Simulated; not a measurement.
All-electron atom: Pr II in [Xe] 4f3 6s1. All-electron calculation, Dirac Kohn-Sham, LDA (Slater exchange, Perdew-Wang correlation), spin-unpolarised, spherical densities, finite nucleus; open shells fill j = l - 1/2 first; Fermi nuclear charge, rms radius 4.8919 fm. Program: a radial shooting solver on a logarithmic mesh with Libxc functionals.

Unscreened Slater integrals over Kohn-Sham orbitals (eV). Large and small components are both included. Empty in this configuration: 4f7/2.

integral,value
"F0(4f5/2,4f5/2)",22.335
"F2(4f5/2,4f5/2)",10.054
"F4(4f5/2,4f5/2)",6.2057
"F0(4f5/2,6s1/2)",7.8001
"G3(4f5/2,6s1/2)",0.42387
"F0(4f5/2,5p3/2)",15.802
"F2(4f5/2,5p3/2)",5.9035
"G2(4f5/2,5p3/2)",3.6370
"G4(4f5/2,5p3/2)",2.6858
"F0(4f5/2,5p1/2)",16.431
"G2(4f5/2,5p1/2)",4.0259
"F0(4f5/2,4f7/2)",22.161
"F2(4f5/2,4f7/2)",9.9625
"F4(4f5/2,4f7/2)",6.1468
"G2(4f5/2,4f7/2)",9.9484
"G4(4f5/2,4f7/2)",6.1385
"G6(4f5/2,4f7/2)",4.3881
"F0(6s1/2,6s1/2)",6.0753
"F0(6s1/2,5p3/2)",7.4935
"G1(6s1/2,5p3/2)",0.64702
"F0(6s1/2,5p1/2)",7.5386
"G1(6s1/2,5p1/2)",0.55619
"F0(6s1/2,4f7/2)",7.7890
"G3(6s1/2,4f7/2)",0.43829
"F0(5p3/2,5p3/2)",13.671
"F2(5p3/2,5p3/2)",7.3354
"F0(5p3/2,5p1/2)",14.015
"G2(5p3/2,5p1/2)",7.4664
"F0(5p3/2,4f7/2)",15.734
"F2(5p3/2,4f7/2)",5.9199
"G2(5p3/2,4f7/2)",3.6870
"G4(5p3/2,4f7/2)",2.7155
"F0(5p1/2,5p1/2)",14.395
"F0(5p1/2,4f7/2)",16.356
"G4(5p1/2,4f7/2)",2.9821
"F0(4f7/2,4f7/2)",21.991
"F2(4f7/2,4f7/2)",9.8732
"F4(4f7/2,4f7/2)",6.0895
"F6(4f7/2,4f7/2)",4.3524

Run time: the run behind this needed 0.2 s of wall time on one thread (processor not recorded).
